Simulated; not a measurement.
Computed with an electronic-structure code on PBE0-D4/def2-TZVP structures; ΔE is electronic, products minus reactants. CCSD(T)/CBS is the MP2 limit (def2-TZVPP, def2-QZVPP) plus CCSD(T) − MP2 in def2-TZVPP, frozen cores. DFT in def2-TZVPP. For Ge outer-core shells are correlated without core-valence functions, which leaves a few kJ/mol of doubt a bond. Scalar relativity is left out up to krypton. One conformer a species, not always the lowest.

Reaction (redistribution): `B[SiH](C)[SiH3]` + `[F][GeH2][O][SiH3]` → `C[SiH]([SiH3])[SiH3]` + `B[O][GeH2][F]`

| level | ΔE (kJ/mol) |
| --- | --- |
| PBE-D4 | -77.9 |
| B97M-V | -64.9 |
| r2SCANh-D4 | -66.1 |
| B2PLYP | -63.8 |
| RPA@PBE/def2-TZVPP | -63.9 |
| HF/def2-TZVPP | -48.9 |
| MP2/CBS(def2) | -60.8 |
| CCSD/CBS(def2) | -59.0 |

Q: What does CCSD(T)/CBS give? (Estimate.)

A: Computed: -62.2 kJ/mol. The listed levels differ from it by -15.7, -2.7, -3.9, -1.6, -1.7, 13.3, 1.4, 3.2 kJ/mol.

Q: What do rigid-rotor, harmonic-oscillator terms from PBE0-D4/def2-TZVP frequencies (298.15 K, 1 bar) make of the CCSD(T)/CBS value? (Estimate.)

A: Computed: ΔZPE = +2.3 kJ/mol, ΔH = -60.5 kJ/mol, ΔS = -13 J/(mol·K), ΔG = -56.6 kJ/mol. Modes under 50 cm⁻¹ make the entropy rough.

Largest T1 diagnostic among the species: 0.013.

From BLYP to BHLYP (50 % exact exchange), in def2-TZVPP and without D4, ΔE moves by +9.2 kJ/mol. At CCSD(T), def2-SVP lies −25.0 kJ/mol from the extrapolated value and def2-TZVPP −2.4 kJ/mol.

CCSD(T)/CBS has its own doubt, a few kJ/mol and more with outer-core shells, so smaller differences from it don't rank the levels.

Wall times of runs on species here (8 to 14 atoms): PBE-D4/def2-TZVPP single point (4 runs), 2.1 to 3.7 s each; r2SCANh-D4/def2-TZVPP single point (4 runs), 4.4 to 6 s each; MP2/def2-QZVPP single point (4 runs), 17 to 32 s each; PBE0-D4/def2-TZVP vibrational analysis (4 runs), 96 s to 3.7 min each. They ran on 2 to 4 threads of Arm Neoverse V1 (where recorded). Some hosts were shared, so the times are rough. The program was a development build.
